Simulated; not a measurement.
Reactions of CH₃AlF₂Se (`C[Se][Al]([F])[F]`).

Isolated molecules relaxed with PBE0-D4/def2-TZVP; ΔE leaves out vibrations. CCSD(T)/CBS is the MP2 limit (def2-TZVPP, def2-QZVPP) plus CCSD(T) − MP2 in def2-TZVPP, frozen cores. This one scheme is used for every species. Functionals use def2-TZVPP. Elements past krypton have def2 core potentials. For Se, Sn outer-core shells are correlated without core-valence functions, which leaves a few kJ/mol of doubt a bond. Scalar relativity is left out up to krypton. Each species was taken in one conformer, which may not be the lowest.

| reaction | r2SCAN-D4 (kJ/mol) | CCSD(T)/CBS(def2) (kJ/mol) |
| --- | --- | --- |
| `C[Se][Al]([F])[F]` + `[AlH2][BH]Cl` → `C[Se][BH][AlH2]` + `[F][Al]([F])[Cl]` | -61 | -59 |
| `C[Se][Al]([F])[F]` + `[F][Sn][SH]` → `C[S][Sn][F]` + `[F][Al]([F])[SeH]` | 1 | 2 |
| `C[Se][Al]([F])[F]` + `N[SiH2]S` → `[NH2][Al]([F])[F]` + `C[Se][SiH2]S` | 2 | 1 |
| `C[Se][Al]([F])[F]` + `C=C` → `C[SeH]` + `C=[CH][Al]([F])[F]` | 100 | 101 |
| `C[Se][Al]([F])[F]` + `C=C[SiH2]Cl` → `C[Se][SiH2]Cl` + `C=[CH][Al]([F])[F]` | 38 | 38 |
| `C[Se][Al]([F])[F]` + `CC=O` → `C[Se]C(C)=O` + `[F][AlH][F]` | 99 | 109 |
| `C[Se][Al]([F])[F]` + `C=CC` → `C=C[CH2][Al]([F])[F]` + `C[SeH]` | 104 | 113 |

Largest T1 diagnostic: 0.016, for `[F][Sn][SH]`.

Wall-clock times of runs on species here (4 to 11 atoms): PBE0-D4/def2-TZVPP single point (20 runs), 0.5 to 4.3 s each; PBE0-D4/def2-TZVP vibrational analysis (17 runs), 10 s to 2.8 min each. They ran on 2 to 4 threads of various AMD EPYC, Arm Neoverse and Intel Xeon processors (where recorded). Some hosts were shared, and the program was a development build.
